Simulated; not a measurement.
Total energies of Ti(NCS)(NMe2)3 (C₇H₁₈N₄STi) from the program at PBE0-D4/def2-TZVP, gas phase (1 Eh = 27.2114 eV = 2625.5 kJ/mol). The reference geometry is relaxed at PBE-D4/def2-SVP.

Cartesian coordinates in Å:
```
Ti -0.055 0.456 -0.009
N -0.295 2.420 -0.046
C -0.441 3.622 -0.067
S -0.635 5.206 -0.095
N 0.523 -0.143 1.692
C 1.662 0.582 2.227
C -0.016 -1.148 2.579
H 1.412 1.118 3.174
H 2.014 1.348 1.502
H 2.524 -0.096 2.443
H -0.881 -1.653 2.107
H 0.744 -1.930 2.824
H -0.352 -0.712 3.552
N 1.235 -0.111 -1.274
C 1.028 0.409 -2.614
C 2.427 -0.913 -1.122
H 1.873 1.058 -2.948
H 0.105 1.029 -2.655
H 0.915 -0.409 -3.366
H 2.519 -1.272 -0.078
H 2.409 -1.808 -1.791
H 3.352 -0.340 -1.378
N -1.671 -0.448 -0.406
C -2.813 0.002 0.371
C -1.981 -1.454 -1.395
H -3.609 0.448 -0.272
H -2.506 0.785 1.100
H -3.277 -0.832 0.952
H -1.067 -1.745 -1.948
H -2.404 -2.376 -0.925
H -2.739 -1.096 -2.134
```

| state | geometry | energy (Eh) |
| --- | --- | --- |
| charge 0 singlet | reference | -1743.64964 |
| charge 1 doublet | reference | -1743.36072 |
| charge -1 doublet | reference | -1743.66392 |
| charge -1 doublet | relaxed at PBE-D4/def2-SVP | -1743.68488 |
| free Ti atom (triplet) | – | -849.14317 |
| free N atom (quartet) | – | -54.54382 |
| free C atom (triplet) | – | -37.80537 |
| free S atom (triplet) | – | -397.97371 |
| free H atom (doublet) | – | -0.50104 |

Single mean-field runs in def2-TZVP are fitted with def2-universal-jkfit.

Question: Work out the vertical ionisation energy to the doublet.

Answer: E(charge 1 doublet) − E(charge 0 singlet) = -1743.36072 − (-1743.64964) = 0.28892 Eh = 7.86 eV. For comparison, −ε of the highest occupied level is 6.51 eV at this level, 1.35 eV less.

Question: Work out the vertical electron affinity, to the doublet.

Answer: E(charge 0 singlet) − E(charge -1 doublet) = -1743.64964 − (-1743.66392) = 0.01428 Eh = 0.39 eV. The basis lacks diffuse functions, which makes affinities too small.

Question: Give the fundamental gap IE − EA, the Mulliken electronegativity (IE + EA)/2 and the hardness (IE − EA)/2.

Answer: From the values in Eh: IE − EA = 0.28892 − 0.01428 = 0.27464 Eh = 7.47 eV; (IE + EA)/2 = 4.13 eV; (IE − EA)/2 = 3.74 eV. The HOMO–LUMO gap of the same run is 5.14 eV, 2.33 eV smaller than the fundamental gap.

Question: How much does the charge -1 doublet relax, and what is the adiabatic electron affinity?

Answer: Relaxation: -1743.66392 − (-1743.68488) = 0.02096 Eh = 0.57 eV. Adiabatic electron affinity: 0.03524 Eh = 0.96 eV, without zero-point energy. 

Question: What is the binding energy per atom against free atoms?

Answer: Atoms: 1 × (-849.14317) + 4 × (-54.54382) + 7 × (-37.80537) + 1 × (-397.97371) + 18 × (-0.50104) = -1738.94847 Eh. Binding: -1738.94847 − (-1743.64964) = 4.70117 Eh = 127.93 eV, or 4.13 eV for each of 31 atoms (no zero-point energy, no counterpoise term).

At PBE0-D4/def2-TZVP the highest occupied level of the charge -1 doublet lies above zero (up to 0.81 eV). By energy differences its removal costs 0.39 eV (vertical, to the charge 0 singlet, at PBE0-D4/def2-TZVP); self-interaction error and the lack of diffuse functions both raise the level.

Cost: 4 timed runs behind this (PBE0-D4/def2-TZVP single point; inputs of 31 atoms) needed 2.3 to 7 s of wall time each, on one NVIDIA H100 GPU, with 2 threads of AMD EPYC 7R13. Launch command: `dft run in.yaml --threads 2 --pin off --events-out ev --progress --plain --max-ram 31744MiB --backend cuda --devices 0, --max-vram 18GiB`. The hosts and some GPUs were shared, and the program was a development build.
